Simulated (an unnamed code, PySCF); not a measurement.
CH₃IOSn (SMILES C[O][Sn][I]), singlet, geometry from GFN2-xTB (such geometries of metal compounds can be far from the true shape) (all electrons, no relativity). Base run: CASSCF(4,3)/STO-3G in PySCF.

Here is a job for PySCF.
```python
from pyscf import gto, scf, mcscf
import numpy

mol = gto.M(
    atom='''
Sn    0.73619089   -0.40700804    0.89291858
I    -1.24406350    0.92844883   -0.41820606
O     1.62609354   -1.45713706   -0.55730055
C     1.77534199   -1.87247752   -1.88470083
H     1.03073167   -1.40453899   -2.53278134
H     2.77260948   -1.60343936   -2.24018652
H     1.66167938   -2.95744602   -1.94143025
''',
    basis='sto-3g',
    verbose=4,
)

mf = scf.RHF(mol)
mf.kernel()
mc = mcscf.CASSCF(mf, 3, 4)
mc.fix_spin_(ss=0.0)
mc.kernel()
occ = numpy.linalg.eigvalsh(mc.fcisolver.make_rdm1(mc.ci, mc.ncas, mc.nelecas))[::-1]
ss = mc.fcisolver.spin_square(mc.ci, mc.ncas, mc.nelecas)[0]
print('natural occupations', occ.round(4), ' <S^2>', round(ss, 4))
```

Programs used: unnamed code, PySCF; a row that names a program was run with it.

Each row names what was changed in the base input (with any setting that the change needs).

```
change                                                ΔE vs base (mEh)       natural occupations  <S^2> of the state        outcome
----------------------------------------------------  ----------------  ------------------------  ------------------  -------------
base                                                             0.000            1.98 1.96 0.06                0.00      converged
conv_tol = 1e-5                                                  0.290            1.98 1.96 0.06                0.00      converged
active space = 8 electrons, 6 orbitals                               -                         -                   -  not converged
start = MP2 natural orbitals                                     0.000            1.98 1.96 0.06                0.00      converged
active space = 4 electrons, 5 orbitals                         -23.802  1.96 1.93 0.07 0.04 0.00                0.00      converged
fix_spin_ = off                                                  0.000            1.98 1.96 0.06                0.00      converged
state_average = 2 states                                             -                         -                   -  not converged
code = unnamed; correction = SC-NEVPT2, all electrons               [?]                         -                   -      converged
solver = newton                                                  0.000            1.98 1.96 0.06                0.00      converged
orbitals = fixed (CASCI); correction = SC-NEVPT2                   [?]                       [?]                0.00      converged
active space = 6 electrons, 5 orbitals                         -31.011  1.98 1.95 1.94 0.09 0.04                0.00      converged
```

Q: Some entries are withheld; supply them.

A: 
- code = unnamed; correction = SC-NEVPT2, all electrons, ΔE vs base (mEh): -120.3
- orbitals = fixed (CASCI); correction = SC-NEVPT2, ΔE vs base (mEh): -112.0
- orbitals = fixed (CASCI); correction = SC-NEVPT2, natural occupations: 2.00 1.98 0.02

Active orbitals are taken around the Fermi level unless the row says otherwise; CASSCF can end in different local minima, and two programs can end on different orbitals. State-averaged rows give the lowest state.

The unnamed code warned in this series: other orbitals give a lower active-space energy.
